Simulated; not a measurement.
Cost and result up the ladder for mer-Ir(salicylaldiminate)3 (C₂₁H₁₈IrN₃O₃) (46 atoms). The state is a singlet with charge 0. Geometry: PBE-D4/def2-SVP.

```xyz
46

C    -1.366   -1.414   -2.391
C    -1.243   -1.779   -3.770
C    -2.257   -2.443   -4.445
C    -3.466   -2.788   -3.790
C    -3.621   -2.447   -2.455
C    -2.605   -1.763   -1.719
C    -2.889   -1.475   -0.342
C     1.888    1.763   -0.756
C     3.276    2.065   -0.935
C     3.701    3.296   -1.414
C     2.770    4.312   -1.747
C     1.418    4.054   -1.581
C     0.935    2.804   -1.090
C    -0.484    2.665   -0.954
C     0.373   -0.009    2.974
C     0.363    0.680    4.228
C     0.921    0.127    5.373
C     1.529   -1.152    5.342
C     1.557   -1.846    4.142
C     0.993   -1.319    2.941
C     1.088   -2.142    1.768
Ir   -0.292   -0.130    0.069
N    -2.095   -0.853    0.497
N    -1.131    1.615   -0.512
N     0.617   -1.852    0.584
O    -0.344   -0.802   -1.852
O     1.592    0.575   -0.311
O    -0.190    0.605    1.963
H    -0.302   -1.505   -4.268
H    -2.117   -2.703   -5.506
H    -4.265   -3.315   -4.330
H    -4.553   -2.705   -1.926
H    -3.872   -1.813    0.040
H    -2.452   -0.732    1.455
H     3.990    1.270   -0.676
H     4.780    3.483   -1.538
H     3.114    5.284   -2.127
H     0.676    4.831   -1.831
H    -1.087    3.544   -1.253
H    -2.153    1.714   -0.490
H    -0.106    1.674    4.240
H     0.892    0.696    6.315
H     1.973   -1.584    6.250
H     2.028   -2.841    4.093
H     1.612   -3.109    1.892
H     0.804   -2.537   -0.160
```

The program on 4 threads of AMD EPYC 7R13 on a shared host and a share (37 GiB) of an NVIDIA H100 80GB HBM3. Times are rough, and most runs start from the orbitals of an earlier one. No level here is sound enough to serve as a yardstick. Binding counts from free atoms at the same level (C triplet, Ir quartet, N quartet, O triplet, H doublet; other spins of the atoms weren't run), without zero-point energy or a counterpoise term.

In the def2 sets Ir takes a core potential; there is no spin–orbit coupling. LC-ωPBE has ω = 0.4 bohr⁻¹. Single mean-field runs in def2-SVP, def2-TZVP are fitted with def2-universal-jkfit. No other spin state of charge 0 was run.

Run but left out: MP2/def2-SVP (restricted singlet, unstable towards broken spin symmetry).

```csv
level,functions,wall time,binding energy per atom (eV),remarks
PBE0-D4/def2-SVP,500,6 s,5.26,restricted SCF unstable in HF
PBE-D4/def2-SVP,500,6.5 s,5.43,restricted SCF unstable in HF
PBE0-D4/def2-TZVP,985,9 s,5.18,restricted SCF unstable in HF
LC-ωPBE/def2-TZVP,985,9 s,5.09,restricted SCF unstable in HF
PBE-D4/def2-TZVP (with forces),985,10 s,5.34,restricted SCF unstable in HF
r2SCAN-D4/def2-TZVP,985,14 s,5.14,restricted SCF unstable in HF
```
